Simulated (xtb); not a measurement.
OV (SMILES [O]=[V]), quartet, at a GFN2-xTB geometry (such geometries of metal compounds can be far from the true shape).

xtb was given this input:
```
$ xtb mol.xyz --gfn 2 --uhf 3 --gbsa chcl3 --json

# file mol.xyz
2

V     -0.00000000    -0.00000000    -0.39310740
O      0.00000000     0.00000000     1.13018377
```

**Question.** What does this run give for the dipole moment, total energy, partial charges in atom order?

**Answer.** 
- dipole moment = 7.31 D
- total energy = -5.8796 Eh
- partial charges in atom order = V1 0.39, O2 -0.39
